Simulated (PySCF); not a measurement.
Job file and geometry (Å, from PBE0-D3(BJ)/def2-SVP) of an NMR shielding run on `FC(F)(F)P(CP)C1CC1`, C₅H₉F₃P₂, GIAO mPW1PW91/pcSseg-1 NMR shielding, non-relativistic, gas phase (PySCF 2.14.0, density-fitted response routines); density fitting, a coarse starting grid and PySCF grid level 2 are the driver's defaults:

```
$ OMP_NUM_THREADS=1 python probes_run.py task.json out

{"job": {"kind": "nmr", "xc": "mPW1PW91", "basis": "pcSseg-1", "pop": false}, "charge": 0, "multiplicity": 1}
F      1.350840     2.932925    -0.768843
C      0.282614     2.229415    -0.374293
F     -0.782756     2.696104    -1.030330
F      0.095216     2.501293     0.925893
P      0.541348     0.392913    -0.736944
C      1.931316     0.122544     0.451336
P      2.421451    -1.655958     0.714786
C     -0.890636    -0.221209     0.208416
C     -1.507850    -1.538641    -0.190064
C     -2.221518    -0.268918    -0.500383
H      2.815703     0.650301     0.059130
H      1.708881     0.562252     1.437598
H      1.125859    -2.153903     1.053244
H      2.310374    -2.077419    -0.648205
H     -0.912690     0.036381     1.273558
H     -1.888324    -2.172381     0.615131
H     -1.049162    -2.087927    -1.017380
H     -3.103598    -0.002262     0.086735
H     -2.258067     0.064321    -1.541509
```

**Question.** Write the output of this run.

**Answer.** 
```
coarse grid: 17520 points
cycle   1  E = -1177.7717814828  dE =  1.373e+00  |g| = 8.996e-01  |ddm| = 3.976e+00
cycle   2  E = -1177.6151475646  dE =  1.566e-01  |g| = 1.356e+00  |ddm| = 1.172e+00
cycle   3  E = -1177.9149842583  dE = -2.998e-01  |g| = 5.223e-02  |ddm| = 7.450e-01
cycle   4  E = -1177.9154262696  dE = -4.420e-04  |g| = 3.160e-02  |ddm| = 9.601e-02
cycle   5  E = -1177.9156711688  dE = -2.449e-04  |g| = 7.388e-03  |ddm| = 3.851e-02
cycle   6  E = -1177.9156843028  dE = -1.313e-05  |g| = 1.831e-03  |ddm| = 8.724e-03
cycle   7  E = -1177.9156850575  dE = -7.547e-07  |g| = 4.759e-04  |ddm| = 2.470e-03
final grid: 163056 points
cycle   8  E = -1177.9943333552  dE = -5.604e-05  |g| = 6.650e-03  |ddm| = 3.441e-02
cycle   9  E = -1177.9943273935  dE =  5.962e-06  |g| = 8.729e-03  |ddm| = 1.176e-02
cycle  10  E = -1177.9943431704  dE = -1.578e-05  |g| = 4.822e-04  |ddm| = 6.616e-03
cycle  11  E = -1177.9943432068  dE = -3.641e-08  |g| = 2.609e-04  |ddm| = 7.561e-04
cycle  12  E = -1177.9943432202  dE = -1.336e-08  |g| = 5.467e-05  |ddm| = 2.440e-04
cycle  13  E = -1177.9943432208  dE = -6.385e-10  |g| = 9.937e-06  |ddm| = 5.576e-05
converged SCF energy = -1177.9943432208

GIAO shielding tensors (ppm)
atom      isotropic    diamagn.    paramagn.     s11        s22        s33       span
  0 F      252.928     473.378    -220.450    167.490    258.656    332.638    165.148
  1 C       46.583     253.942    -207.359     39.691     42.693     57.366     17.675
  2 F      252.344     475.020    -222.676    169.532    257.786    329.715    160.182
  3 F      259.535     477.492    -217.957    176.585    265.453    336.566    159.981
  4 P      312.141     967.550    -655.409    247.650    319.184    369.588    121.937
  5 C      172.942     257.766     -84.824    163.794    171.822    183.210     19.415
  6 P      485.029     965.022    -479.993    420.722    480.610    553.755    133.033
  7 C      177.859     255.085     -77.226    144.821    162.280    226.477     81.656
  8 C      176.041     253.028     -76.987    144.966    175.122    208.034     63.068
  9 C      179.570     254.173     -74.604    146.905    177.680    214.123     67.219
 10 H       29.939      30.824      -0.886     22.930     29.556     37.330     14.400
 11 H       29.560      32.577      -3.016     23.778     30.142     34.761     10.983
 12 H       28.132      30.416      -2.284     22.043     29.394     32.961     10.918
 13 H       28.354      29.457      -1.103     24.405     26.779     33.877      9.472
 14 H       30.745      33.832      -3.086     24.426     28.741     39.069     14.643
 15 H       30.372      30.346       0.026     25.200     25.582     40.335     15.135
 16 H       30.737      31.271      -0.534     25.503     27.956     38.751     13.248
 17 H       30.429      30.461      -0.032     24.959     25.599     40.730     15.771
 18 H       30.679      31.201      -0.522     25.054     27.972     39.010     13.956
```

Size and cost of the density-fitted run: 229 basis functions, 33 s wall time on 1 thread of an Intel Xeon 6975P-C, shared host; peak memory 1.2 GiB.
